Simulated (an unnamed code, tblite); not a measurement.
Removing an electron: Ti(C5H4F)Cl3 (C5H4Cl3FTi). Charge 0, multiplicity 1. Geometry: PBE-D4/def2-SVP. The unnamed code, gas phase; energy differences of separate SCF runs; the oxidised species was run as a doublet alone.

```xyz
14

Ti    0.706   -0.718    0.755
C    -1.189    0.745    0.354
F    -2.038    1.069    1.323
C     0.003    1.454    0.041
C     0.615    0.764   -1.048
C    -0.195   -0.363   -1.381
C    -1.313   -0.389   -0.498
H     0.375    2.343    0.561
H     1.571    1.029   -1.516
H     0.031   -1.112   -2.148
H    -2.109   -1.140   -0.451
Cl    1.723    0.414    2.364
Cl    2.325   -1.881   -0.209
Cl   -0.504   -2.215    1.852
```

The xTB rows come from tblite. HOMO above LUMO, or a gap near zero within one spin, warns that the state may not be the lowest or that an electron is smeared out.

```json
{"level": "GFN1-xTB", "−HOMO (eV)": "12.37", "vertical IE (eV)": "14.78", "−LUMO (eV)": "10.65", "HOMO–LUMO gap (eV)": "1.72", "remarks": "–"}
{"level": "GFN2-xTB", "−HOMO (eV)": "11.38", "vertical IE (eV)": "13.76", "−LUMO (eV)": "9.41", "HOMO–LUMO gap (eV)": "1.97", "remarks": "–"}
{"level": "PBE-D4/def2-TZVP", "−HOMO (eV)": "6.65", "vertical IE (eV)": "9.11", "−LUMO (eV)": "3.87", "HOMO–LUMO gap (eV)": "2.78", "remarks": "gap within one spin near zero (+1 doublet)"}
```

Estimate the rows for HF/def2-TZVP, PBE0-D4/def2-TZVP.


| level | −HOMO (eV) | vertical IE (eV) | −LUMO (eV) | HOMO–LUMO gap (eV) | remarks |
| --- | --- | --- | --- | --- | --- |
| HF/def2-TZVP | 10.21 | 8.92 | -0.99 | 11.20 | spin-contaminated (⟨S²⟩ 0.85) (+1 doublet) |
| PBE0-D4/def2-TZVP | 7.81 | 9.47 | 3.02 | 4.79 | – |

  Raw xTB energy differences between charge states are shifted by several eV; the methods need an empirical correction for them.

Cost: 10 timed runs behind this (inputs of 14 atoms), on Arm Neoverse V1. Among them: PBE-D4/def2-TZVP single point in the unnamed code (2 runs), 9.5 to 25 s each on 4 threads; PBE0-D4/def2-TZVP single point in the unnamed code (2 runs), 23 s to 4 min each on 4 threads. Each time covers all that its run computed. The hosts were shared, and the unnamed code was a development build.
